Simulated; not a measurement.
Computed with an electronic-structure code on PBE0-D4/def2-TZVP structures; ΔE is electronic, products minus reactants. CCSD(T)/CBS is the MP2 limit (def2-TZVPP, def2-QZVPP) plus CCSD(T) − MP2 in def2-TZVPP, frozen cores. This one scheme is used for every species. Functionals use def2-TZVPP. For Ge outer-core shells are correlated without core-valence functions, which leaves a few kJ/mol of doubt a bond. Scalar relativity is left out up to krypton. Each species was taken in one conformer, which may not be the lowest.

`[CH3][GeH]([F])[NH]C(C)(C)C` + H₂S → `[CH3][GeH]([F])[SH]` + `CC(C)(C)N`  (ligand exchange at a Ge–N bond)

Task: Is it downhill or uphill in electronic energy at CCSD(T)/CBS, and by how much? (An estimate is asked.)

Result: Computed: Downhill: ΔE = -0.27 eV.

Task: What do these levels give: LDA (SPW92), r2SCANh-D4, CAM-B3LYP-D4, ωB97M-V, BLYP, PBE0, LC-ωPBE, HF/def2-SVP, HF/def2-TZVPP, CCSD(T)/def2-TZVPP, HF/def2-QZVPP, SCS-MP2/def2-QZVPP? (An estimate is asked.)

Result: the program gave: LDA (SPW92) -0.32, r2SCANh-D4 -0.37, CAM-B3LYP-D4 -0.28, ωB97M-V -0.31, BLYP -0.46, PBE0 -0.45, LC-ωPBE -0.35, HF/def2-SVP -0.32, HF/def2-TZVPP -0.41, CCSD(T)/def2-TZVPP -0.25, HF/def2-QZVPP -0.41, SCS-MP2/def2-QZVPP -0.28 eV.

Largest T1 diagnostic among the species: 0.011.

Leaving LDA and LC-ωPBE aside and taking each functional with its dispersion term where it has one, the values, not all of them listed here, spread over 0.11 eV, from PBE-D4 to CAM-B3LYP-D4. LDA lies +0.15 eV from PBE without D4. In def2-TZVPP, CCSD(T) changes the Hartree–Fock value by +0.16 eV (the triples alone add +0.01 eV) and MP2 changes it by +0.15 eV.

Wall times of runs on species here (3 to 22 atoms): PBE-D4/def2-TZVPP single point (4 runs), 0.2 to 4.4 s each on 2 to 6 threads, plus one NVIDIA H100 GPU for one of the runs; PBE0-D4/def2-TZVP vibrational analysis (3 runs), 2.9 s to 5.1 min each on 2 to 4 threads. The processor was Intel Xeon Platinum 8581C (where recorded). Some hosts and some GPUs were shared, and the program was a development build.
